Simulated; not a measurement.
Neutral dubnium inside a hard spherical wall (all orbitals vanish at R), configuration held at [Rn] 5f14 6d3 7s2 and not refilled when levels cross. Method: scalar-relativistic Kohn-Sham, LDA (Slater exchange, VWN5 correlation), spin-polarised, spherical densities, finite nucleus; open shells are filled with parallel spins first (spin-orbit coupling, left out, can overturn this in heavy ions); Fermi nuclear charge, rms radius 5.96 fm (estimated from 0.836 A^(1/3) + 0.57 fm); computed with a radial shooting solver on a logarithmic mesh with Libxc functionals. Eigenvalues in eV for spin up, with the zero of energy where the potential of the charges vanishes at infinity; a dash marks a level that is unbound or too diffuse for the functional's potential to be trusted. A positive occupied level is held by the wall or, in an anion where self-interaction has pushed it up, behind a barrier. The pressure on the wall is -dE/dV.

| R (bohr) | E (hartree) | kinetic (hartree) | e(6p) | e(5f) | e(7s) | e(6d) | e(7p, empty) | e(7d, empty) | pressure (GPa) |
|---|---|---|---|---|---|---|---|---|---|
| free | -39429.6503 | 49606.051 | -37.393 | -23.485 | -7.000 | -3.602 | -1.462 | - | 0 |
| 20 | -39429.6503 | 49606.051 | -37.393 | -23.485 | -7.000 | -3.602 | -1.462 | 0.830 | < 0.0001 |
| 12 | -39429.6502 | 49606.052 | -37.387 | -23.479 | -6.995 | -3.597 | -1.426 | 1.959 | 0.000876 |
| 10 | -39429.6498 | 49606.056 | -37.350 | -23.441 | -6.969 | -3.565 | -1.312 | 2.914 | 0.0133 |
| 7 | -39429.6332 | 49606.186 | -36.706 | -22.771 | -6.462 | -3.000 | -0.070 | 7.418 | 0.974 |
| 6 | -39429.5935 | 49606.437 | -35.781 | -21.797 | -5.629 | -2.157 | 1.604 | 11.613 | 4.46 |
| 5 | -39429.4570 | 49607.155 | -33.789 | -19.661 | -3.444 | -0.200 | 5.632 | 19.969 | 22.5 |
| 3.5 | -39428.2316 | 49612.544 | -25.864 | -10.758 | 10.442 | 9.533 | 28.613 | 57.212 | 400 |
| 2.5 | -39421.8996 | 49639.125 | -5.423 | 11.351 | 61.831 | 38.814 | 101.33 | 153.28 | 5740 |
| 2 | -39406.6641 | 49698.802 | 30.591 | 43.987 | 155.76 | 89.570 | 219.81 | 294.90 | 32100 |

Cost: 10 timed runs behind this took 0.36 to 0.42 s of wall time each (median 0.4 s), on one thread (processor not recorded).
